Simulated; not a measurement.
Numerical settings for neutral protactinium, [Rn] 5f2 6d1 7s2. Calculated with a radial shooting solver on a logarithmic mesh with Libxc functionals: scalar-relativistic Kohn-Sham, PBE, spin-polarised, spherical densities, point nucleus; open shells are filled with parallel spins first (spin-orbit coupling, left out, can overturn this in heavy ions). The defaults (mesh step 0.008 in ln r, mesh end at 40 bohr or more with all orbitals vanishing there, Anderson mixing 0.5 over 9 steps, residual threshold near 1e-9 with the energy settled to 1e-9 hartree or 1e-11 of itself, here a cap of 59 iterations) give E = -27205.942 hartree and 6d at -2.683 eV in 15 iterations. Run on one thread of a shared host, so times are rough (Intel(R) Xeon(R) Platinum 8488C): 0.62 s of CPU time, 0.62 s wall, 15 iterations on 2728 mesh points. Changes against that run (0 stands for a change within the tolerance of the run):

setting                    iterations         converged  E (mhartree)  e(6d) (meV)  CPU (s)
mesh step in ln r 0.05             15               yes        +0.571      -0.0144     0.14
mesh step in ln r 0.012            15               yes             0            0     0.44
mesh step in ln r 0.005            15               yes             0            0     0.93
mesh end (bohr) 8                  15               yes         +20.7         +637      0.5
mesh end (bohr) 1                  14  level above zero     +5.89e+05    +1.28e+06     0.57
residual threshold 0.001           10               yes             0      -0.0163     0.45
residual threshold 0.1             10               yes             0      -0.0163     0.55
mixing 0.2                         21               yes             0            0        1
linear mixing, mixing 0.8          59                no     +1.44e+03    -1.98e+04      3.9
linear mixing, mixing 0.2          59                no      -0.00123            0      2.3
mixing history 3                   16               yes             0            0     0.73
iteration cap 3                     3                no          -222         -886      0.2

Settled on a wrong energy, with an occupied level pushed above zero by the early mesh end: mesh end (bohr) 1 (+589 hartree). Apart from these: settings that end as converged yet miss the energy by more than 1 mhartree: mesh end (bohr) 8 (+0.0207 hartree). A mesh that ends early acts as a hard wall.
